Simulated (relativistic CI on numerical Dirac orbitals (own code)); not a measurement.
**Cf LIV: q coefficients and field-shift factors**

These numbers are calculated, not measured: Dirac-Coulomb-Breit CI, KLI orbitals optimised for each configuration, derivatives by finite differences, unscaled Slater integrals, QED left out (own radial code, finite nucleus).

CI space (outside the closed core [Ar] 3d10): 4s²4p⁶4d⁹, 4s²4p⁶4d⁸4f, 4s²4p⁵4d¹⁰, 4s²4p⁵4d⁹4f, 4s4p⁶4d¹⁰, 4s4p⁶4d⁹4f, 4s²4p⁴4d¹⁰4f, 4s²4p⁶4d⁸5s. Levels of other configurations are missing.

With x = (α/α₀)² − 1 an excitation energy changes as ω = ω₀ + qx; K = 2q/ω₀ is the relative enhancement. Terms are leading LS components, so labels can repeat. The field-shift factor is F = δν/δ⟨r²⟩ for the transition from the lowest level.

Lowest level 4s²4p⁶4d⁹ ²D5/2.

| Level | ω₀ (cm⁻¹) | q (cm⁻¹) | K | F (GHz/fm²) |
| --- | --- | --- | --- | --- |
| 4s²4p⁶4d⁹ ²D3/2 | 615016 | 637900 | 2.07 | 67.3 |
| 4s²4p⁶4d⁸4f ²F°5/2 | 2479928 | 20050 | 0.0162 | 146 |
| 4s²4p⁶4d⁸4f ⁴P°3/2 | 2497469 | 34010 | 0.0272 | 147 |
| 4s²4p⁶4d⁸4f ⁴F°7/2 | 2505016 | 28250 | 0.0226 | 148 |
| 4s²4p⁶4d⁸4f ²I°13/2 | 2531429 | 12770 | 0.0101 | 148 |
| 4s²4p⁶4d⁸4f ⁴G°9/2 | 2543073 | 21540 | 0.0169 | 149 |
| 4s²4p⁶4d⁸4f ²F°5/2 | 2544328 | 30410 | 0.0239 | 148 |
| 4s²4p⁶4d⁸4f ⁴H°11/2 | 2560637 | 19850 | 0.0155 | 149 |
| 4s²4p⁶4d⁸4f ²G°7/2 | 2584472 | 25800 | 0.02 | 146 |
| 4s²4p⁶4d⁸4f ²D°3/2 | 2591340 | 25950 | 0.02 | 149 |
| 4s²4p⁶4d⁸4f ²H°9/2 | 2615362 | 22020 | 0.0168 | 149 |
| 4s²4p⁶4d⁸4f ²P°1/2 | 2622387 | 20180 | 0.0154 | 149 |
| 4s²4p⁶4d⁸4f ⁴I°15/2 | 2687352 | 184800 | 0.138 | 172 |
| 4s²4p⁶4d⁸4f ²P°1/2 | 2691649 | 191900 | 0.143 | 172 |
| 4s²4p⁶4d⁸4f ²G°9/2 | 2696292 | 188600 | 0.14 | 171 |
| 4s²4p⁶4d⁸4f ²F°5/2 | 2697151 | 35300 | 0.0262 | 153 |
| 4s²4p⁶4d⁸4f ⁴H°13/2 | 2715010 | 188900 | 0.139 | 172 |
| 4s²4p⁵4d¹⁰ ²P°3/2 | 2715189 | 413000 | 0.304 | 160 |
| 4s²4p⁶4d⁸4f ²F°7/2 | 2737266 | 192200 | 0.14 | 170 |
| 4s²4p⁶4d⁸4f ²H°11/2 | 2742058 | 187400 | 0.137 | 173 |
| 4s²4p⁶4d⁸4f ²G°9/2 | 2789012 | 192000 | 0.138 | 172 |
| 4s²4p⁶4d⁸4f ²D°5/2 | 2814977 | 187900 | 0.134 | 173 |
| 4s²4p⁶4d⁸4f ⁴G°11/2 | 2816734 | 192300 | 0.137 | 175 |

At this charge energies of transitions that change n are usually good to better than 1 %, and those within a shell (Δn = 0) to a few per cent.
